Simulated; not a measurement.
Am II, 94 electrons, occupied as [Rn] 5f7 7s1.

All-electron calculation, Dirac Kohn-Sham, PBEsol, spin-unpolarised, spherical densities, point nucleus; open shells are shared between the two j in proportion to 2j + 1. Program: a radial shooting solver on a logarithmic mesh with Libxc functionals.

Energy parts (eV):
total: -830309.96
kinetic: 1038531.48
electron-nucleus: -2162942.40
Hartree: 307733.97
exchange-correlation: -13633.02

Orbitals (lengths in bohr, moments of r in powers of bohr; r(max) is where P^2 peaks):
orbital  occ.  eigenvalue (eV)      <r^2>    r(max)
1s1/2       2        -125303.3  0.0002383  0.007640
2s1/2       2        -23693.14   0.003493   0.04616
2p1/2       2        -22863.00   0.002392   0.03265
2p3/2       4        -18366.26   0.003554   0.04199
3s1/2       2        -6045.393    0.02263    0.1305
3p1/2       2        -5669.463    0.02028    0.1206
3p3/2       4        -4624.515    0.02636    0.1391
3d3/2       4        -4039.569    0.01970    0.1067
3d5/2       6        -3831.618    0.02130    0.1115
4s1/2       2        -1572.269     0.1043    0.2901
4p1/2       2        -1401.631     0.1036    0.2858
4p3/2       4        -1124.681     0.1305    0.3213
4d3/2       4        -856.1714     0.1287    0.3085
4d5/2       6        -805.8339     0.1371    0.3185
4f5/2       6        -452.2805     0.1282    0.2687
4f7/2       8        -438.7998     0.1322    0.2731
5s1/2       2        -357.6554     0.4388    0.5974
5p1/2       2        -289.8455     0.4736    0.6128
5p3/2       4        -221.5986     0.5971    0.6854
5d3/2       4        -122.9023     0.7442    0.7346
5d5/2       6        -112.7600     0.7969    0.7580
6s1/2       2         -56.9579      2.156     1.267
6p1/2       2         -37.3695      2.728     1.381
6p3/2       4         -26.7312      3.729     1.590
5f5/2       3          -9.3846      2.207    0.9494
7s1/2       1          -9.0509      15.37     3.244
5f7/2       4          -8.2236      2.417    0.9695

The highest occupied level is 5f7/2 at -8.224 eV. Summed over all electrons, <r^2> = 72.84 bohr^2, which gives a Langevin (diamagnetic) susceptibility term of -57.7 x 10^-6 cm^3/mol.

Timing: the calculation behind this took 0.32 s on one thread (processor not recorded).
